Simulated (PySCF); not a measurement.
# Distorted geometries of [Yb(NC)2]+

[Yb(NC)2]+ (singlet in the valence; each metal's 4f electrons, 13 of them, lie in its core potential, out of spins and levels). PySCF 2.14.0, RKS TPSS, Yb lcecp-1-SVP with ECP59, N def2-SVP, C def2-SVP; non-relativistic Hamiltonian with scalar-relativistic core potentials where named; density fitting; no spin-orbit coupling. Relaxed geometry:

```xyz
5

Yb   -1.0846    0.0183    0.0000
N     0.0805   -0.0014    1.7121
C     0.7586   -0.0128    2.7119
N     0.0805   -0.0014   -1.7121
C     0.7586   -0.0128   -2.7119
```

**Question.** Order these distorted geometries by energy above the relaxed one, lowest first.
A.
```xyz
5

Yb   -1.1840    0.0569    0.1907
N     0.0251   -0.1880    1.6243
C     0.8026   -0.0620    2.5631
N     0.2065    0.1795   -1.7622
C     0.7434    0.0036   -2.6159
```
B.
```xyz
5

Yb   -1.2273   -0.1561    0.3564
N     0.2741    0.1479    1.6492
C     0.6678   -0.0599    2.8120
N     0.1709    0.1568   -1.9028
C     0.7081   -0.0986   -2.9148
```
C.
```xyz
5

Yb   -1.0242    0.0062    0.0349
N     0.0655    0.0476    1.6501
C     0.7634    0.0098    2.6143
N     0.1991    0.0736   -1.6830
C     0.5898   -0.1473   -2.6164
```

**Answer.** B (1.87 eV), C (2.23 eV), A (3.32 eV).

**Question.** Which forces (eV/Å) act in the one that lies 1.87 eV up?

**Answer.** 
```
Yb   1.41  0.41 -3.47
N    1.07 -0.49  3.31
C   -0.64  0.52 -2.46
N   -2.97  0.01  4.71
C    1.13 -0.45 -2.10
```
Forces carry noise of the integration grid, about 0.01 to 0.03 eV/Å.

No frequency check is given that shows the relaxed geometry to be a minimum. An lcecp potential fixes the number of 4f electrons, so in runs with it no electron can move into or out of that shell.

Run times: 4 timed runs behind this (inputs of 5 atoms) needed 7.8 s to 3.8 min of wall time each, on 2 threads of Intel Xeon Platinum 8259CL (Skylake/Cascade Lake). The hosts were shared with other jobs, which can slow a run.
